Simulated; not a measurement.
Total energies of NiCp(allyl) (C8H10Ni) from the program at PBE-D4/def2-TZVP, gas phase (1 Eh = 27.2114 eV = 2625.5 kJ/mol). The reference geometry is relaxed at PBE0-D4/def2-SVP.

```tsv
state	geometry	energy (Eh)
charge 0 singlet	reference	-1818.70905
charge 1 doublet	reference	-1818.45318
charge 0 triplet	relaxed at PBE0-D4/def2-SVP	-1818.66200
free Ni atom (triplet)	–	-1508.03861
free C atom (triplet)	–	-37.79597
free H atom (doublet)	–	-0.49962
```

Problem. Work out the vertical ionisation energy to the doublet.

Solution. E(charge 1 doublet) − E(charge 0 singlet) = -1818.45318 − (-1818.70905) = 0.25587 Eh = 6.96 eV. For comparison, −ε of the highest occupied level is 4.21 eV at this level, 2.75 eV less.

Problem. Which of the charge 0 states is lowest, and how far above it are the others?

Solution. The singlet. triplet: -1818.66200 − (-1818.70905) = 0.04705 Eh = 123.5 kJ/mol.

Problem. What is the binding energy per atom against free atoms?

Solution. Atoms: 1 × (-1508.03861) + 8 × (-37.79597) + 10 × (-0.49962) = -1815.40257 Eh. Binding: -1815.40257 − (-1818.70905) = 3.30648 Eh = 89.97 eV, or 4.74 eV for each of 19 atoms (no zero-point energy, no counterpoise term).

Time and hardware: 3 timed runs behind this (PBE-D4/def2-TZVP single point; inputs of 19 atoms) needed 15 to 25 s of wall time each, on 4 threads of Arm Neoverse N1. Launch command: `dft run in.yaml --threads 4 --pin off --events-out ev --progress --plain --max-ram 8704MiB`. The hosts were shared, and the program was a development build.
